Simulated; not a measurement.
Ga4+, 27 electrons, occupied as [Ne] 3s2 3p5 3d9 4f1 (not the ground configuration). Calculated with a radial shooting solver on a logarithmic mesh with Libxc functionals: scalar-relativistic Kohn-Sham, r2SCAN, spin-polarised, spherical densities, finite nucleus; open shells are filled with parallel spins first; meta-GGA in the generalised Kohn-Sham scheme; Fermi nuclear charge, rms radius 3.9973 fm.

Normalised radial functions P(r) = r R(r), r in bohr:

| r | 3s down | 3p up | 3d down |
|---|---|---|---|
| 0.003761 | 0.1486 | 0.0052 | 0.0000 |
| 0.004976 | 0.1876 | 0.0088 | 0.0001 |
| 0.006584 | 0.2336 | 0.0147 | 0.0001 |
| 0.008711 | 0.2857 | 0.0244 | 0.0003 |
| 0.01162 | 0.3420 | 0.0409 | 0.0006 |
| 0.01537 | 0.3928 | 0.0667 | 0.0013 |
| 0.02034 | 0.4277 | 0.1070 | 0.0028 |
| 0.02691 | 0.4289 | 0.1676 | 0.0061 |
| 0.03561 | 0.3734 | 0.2542 | 0.0130 |
| 0.04712 | 0.2373 | 0.3691 | 0.0267 |
| 0.06234 | 0.0087 | 0.5052 | 0.0535 |
| 0.08249 | -0.2928 | 0.6368 | 0.1030 |
| 0.1091 | -0.5912 | 0.7111 | 0.1885 |
| 0.1444 | -0.7503 | 0.6510 | 0.3241 |
| 0.1911 | -0.6159 | 0.3819 | 0.5168 |
| 0.2528 | -0.1216 | -0.1072 | 0.7523 |
| 0.3372 | 0.6204 | -0.7243 | 0.9923 |
| 0.4461 | 1.2255 | -1.2004 | 1.1481 |
| 0.5903 | 1.3928 | -1.3312 | 1.1557 |
| 0.781 | 1.0968 | -1.0881 | 0.9968 |
| 1.033 | 0.6106 | -0.6600 | 0.7237 |
| 1.367 | 0.2299 | -0.2848 | 0.4269 |
| 1.809 | 0.0534 | -0.0808 | 0.1923 |
| 2.394 | 0.0067 | -0.0136 | 0.0604 |
| 3.167 | 0.0004 | -0.0011 | 0.0118 |
| 4.191 | 0.0000 | 0.0000 | 0.0012 |
| 5.545 | 0.0000 | 0.0000 | 0.0001 |
| 7.337 | 0.0000 | 0.0000 | 0.0000 |
| 9.707 | 0.0000 | 0.0000 | 0.0000 |

3s down: eigenvalue -227.09 eV, 2 radial nodes at r = 0.0629, 0.266 bohr, <r> = 0.641 bohr, 90 % of the charge inside 0.956 bohr. 3p up: eigenvalue -179.77 eV, 1 radial node at r = 0.240 bohr, <r> = 0.658 bohr, 90 % of the charge inside 1.00 bohr. 3d down: eigenvalue -91.738 eV, 0 radial nodes, <r> = 0.711 bohr, 90 % of the charge inside 1.17 bohr.

The calculation behind this took 0.22 s of wall time on one thread (processor not recorded).
